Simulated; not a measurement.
A set of 12 reactions (redistribution), with CCSD(T)/CBS values in kJ/mol:

| reaction | ΔE |
| --- | --- |
| `[NH2][GeH]([Cl])[Cl]` + `F/C(Br)=C\[SiH3]` → `[Cl][GeH]([Cl])[Br]` + `N/C(F)=C/[SiH3]` | -94.7 |
| `[NH2][GeH]([Cl])[Cl]` + `[F][Sn]([SH])([SH])[SH]` → `[NH2][GeH]([F])[Cl]` + `[SH][Sn]([SH])([SH])[Cl]` | -33.4 |
| `[NH2][GeH]([Cl])[Cl]` + `C[NH][Ge]([NH]C)([NH]C)[O]C` → `C[O][GeH]([NH2])[Cl]` + `C[NH][Ge]([Cl])([NH]C)[NH]C` | -7.6 |
| `[NH2][GeH]([Cl])[Cl]` + `C[NH][In]([CH3])[Cl]` → `C[NH][GeH]([Cl])[Cl]` + `[CH3][In]([NH2])[Cl]` | -11.4 |
| `CS[Si](Cl)(Cl)Cl` + `[F][SbH][SiH3]` → `CS[Si](F)(Cl)Cl` + `[SiH3][SbH][Cl]` | -87.2 |
| `[NH2][GeH]([Cl])[Cl]` + `[NH2][Ga]([Cl])[Br]` → `[Cl][GeH]([Cl])[Cl]` + `[NH2][Ga]([NH2])[Br]` | 23.2 |
| `C[O][Zr]1234([NH2])([N](C)C)[C@H]5[C@@H]1[C@@H]2[C@@H]3[C@H]54` + `[CH3][AlH][CH]=O` → `C[O][Zr]1234([CH3])([N](C)C)[C@H]5[C@@H]1[C@@H]2[C@@H]3[C@H]54` + `[NH2][AlH][CH]=O` | -12.6 |
| `[NH2][GeH]([Cl])[Cl]` + `CC[SiH2][TeH]` → `[CH3][GeH]([NH2])[Cl]` + `ClC[SiH2][TeH]` | 90.7 |
| `CS[Si](Cl)(Cl)Cl` + SiH₄ → `Cl[SiH](Cl)Cl` + `CS[SiH3]` | 10.7 |
| `[NH2][GeH]([Cl])[Cl]` + `C[O][SnH]([Cl])[O]C` → `[NH2][Ge]([Cl])([Cl])[Cl]` + `C[O][SnH2][O]C` | 28.9 |
| `[NH2][GeH]([Cl])[Cl]` + `CC[SiH](C)F` → `[CH3][GeH]([Cl])[Cl]` + `C[SiH](F)CN` | 51.7 |
| `[SH][Ga]([SH])[Br]` + `C[O][Ga]([OH])[OH]` → `[OH][Ga]([SH])[SH]` + `C[O][Ga]([OH])[Br]` | 3.2 |

Calculated with an electronic-structure code (gas phase, PBE0-D4/def2-TZVP geometries, no zero-point term in ΔE). CBS: MP2 limit from def2 TZ/QZ plus the TZ coupled-cluster correction, frozen cores. This one scheme is used for every species. Double bonds are as drawn, so ΔE can hold a change between cis and trans. DFT in def2-TZVPP. def2 core potentials past Kr. For Br, Ga, Ge, In, Sb, Sn, Te, Zr outer-core shells are correlated without core-valence functions, which leaves a few kJ/mol of doubt a bond. Scalar relativity is left out up to krypton. Each species was taken in one conformer, which may not be the lowest. Close contacts that the SMILES don't draw, and that count in the energies: H···Zr 2.69 Å in `C[O][Zr]1234([CH3])([N](C)C)[C@H]5[C@@H]1[C@@H]2[C@@H]3[C@H]54`.

Q: Give the mean, mean absolute and largest difference (level minus CCSD(T)/CBS, kJ/mol) for: PBE-D4, ωB97X-V, ωB97M-V, B2PLYP, PBE, r2SCAN, MP2/def2-TZVPP, SCS-MP2/def2-TZVPP, CCSD/def2-TZVPP, HF/def2-QZVPP, SCS-MP2/def2-QZVPP, HF/CBS(def2), MP2/CBS(def2), CCSD/CBS(def2). (Best estimate.)

A: the program gave:
| level | mean | mean absolute | largest |
| --- | --- | --- | --- |
| PBE-D4 | -0.3 | 4.9 | 11.5 |
| ωB97X-V | 0.0 | 3.1 | -9.4 |
| ωB97M-V | -0.5 | 2.9 | -10.1 |
| B2PLYP | -1.0 | 2.0 | -6.8 |
| PBE | -1.1 | 5.1 | -10.4 |
| r2SCAN | -1.0 | 3.0 | -13.6 |
| MP2/def2-TZVPP | -0.6 | 2.9 | -9.5 |
| SCS-MP2/def2-TZVPP | -0.4 | 2.4 | -8.4 |
| CCSD/def2-TZVPP | -0.9 | 2.7 | -8.2 |
| HF/def2-QZVPP | -1.5 | 8.5 | -24.1 |
| SCS-MP2/def2-QZVPP | 0.0 | 1.4 | -2.9 |
| HF/CBS(def2) | -1.5 | 8.5 | -24.0 |
| MP2/CBS(def2) | 0.1 | 1.8 | 4.1 |
| CCSD/CBS(def2) | -0.3 | 1.3 | -3.3 |

The largest T1 diagnostic in the set is 0.015, for `[NH2][AlH][CH]=O` (customary mark 0.02).

CCSD(T)/CBS is a level of theory with its own doubt, and the functionals carry their triple-zeta basis error, so these figures describe this set and don't rank the functionals.

Wall times of runs on species here (5 to 29 atoms): PBE-D4/def2-TZVPP single point (40 runs), 0.6 to 14 s each on 2 to 11 threads, plus one NVIDIA H100 GPU for 6 of the runs; wB97X-V/def2-TZVPP single point (40 runs), 1.9 to 23 s each on 2 to 11 threads, plus one NVIDIA H100 GPU for 6 of the runs; CCSD(T)/def2-QZVPP single point (2 runs), 7.5 to 12 s each on 2 threads, plus one NVIDIA H100 GPU for one of the runs; wB97M-V/def2-TZVPP single point (40 runs), 2.2 to 30 s each on 2 to 11 threads, plus one NVIDIA H100 GPU for 6 of the runs; PBE0-D4/def2-TZVP relaxation (40 runs), 2 s to 4.2 min each on 2 to 11 threads, plus one NVIDIA H100 GPU for 10 of the runs; PBE0-D4/def2-TZVP vibrational analysis (27 runs), 9 s to 9.2 min each on 2 to 4 threads, plus one NVIDIA H100 GPU for one of the runs. They ran on various AMD EPYC, Arm Neoverse and Intel Xeon processors (where recorded). Some hosts and some GPUs were shared with other jobs. The program was a development build.
